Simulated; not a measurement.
Program: an electronic-structure code. Geometries: PBE0-D4/def2-TZVP. ΔE: electronic, gas phase. CCSD(T)/CBS adds triple-zeta CCSD(T) − MP2 to the extrapolated MP2 energy (def2 sets, frozen cores). Functionals use def2-TZVPP. Each species was taken in one conformer, which may not be the lowest. Close contacts that the SMILES don't draw, and that count in the energies: Cl···B 2.39 Å in `CBC(F)Cl`.

Consider the redistribution: `[BH2][AlH][O]C` + `CBC(F)Cl` → `C[O][AlH][Cl]` + `BC(F)BC`.

CCSD(T)/CBS gives -271.4 kJ/mol.

Q: Another level gave -266.6 kJ/mol. Which?
A. PBE/def2-TZVPP
B. CCSD(T)/def2-TZVPP
C. HF/def2-TZVPP
D. r2SCAN/def2-TZVPP

A: B. CCSD(T)/def2-TZVPP -266.6, r2SCAN -273.5, PBE -256.3, HF/def2-TZVPP -286.4 kJ/mol.

Largest T1 diagnostic among the species: 0.012.

From PBE to PBE0 (25 % exact exchange), in def2-TZVPP and without D4, ΔE moves by −9.7 kJ/mol. In def2-TZVPP, CCSD(T) changes the Hartree–Fock value by +19.8 kJ/mol (the triples alone add +4.3 kJ/mol) and MP2 changes it by +9.0 kJ/mol.

CCSD(T)/CBS has its own doubt, a few kJ/mol and more with outer-core shells, so smaller differences from it don't rank the levels.

Wall-clock times of runs on species here (8 to 12 atoms): PBE0-D4/def2-TZVPP single point (4 runs), 1.9 to 3.2 s each on 2 to 4 threads; PBE0-D4/def2-TZVP vibrational analysis (2 runs), 91 s to 2.2 min each on 2 threads. They ran on Arm Neoverse V1 or Arm Neoverse V2 (where recorded). Some hosts were shared, so the times are rough. The program was a development build.
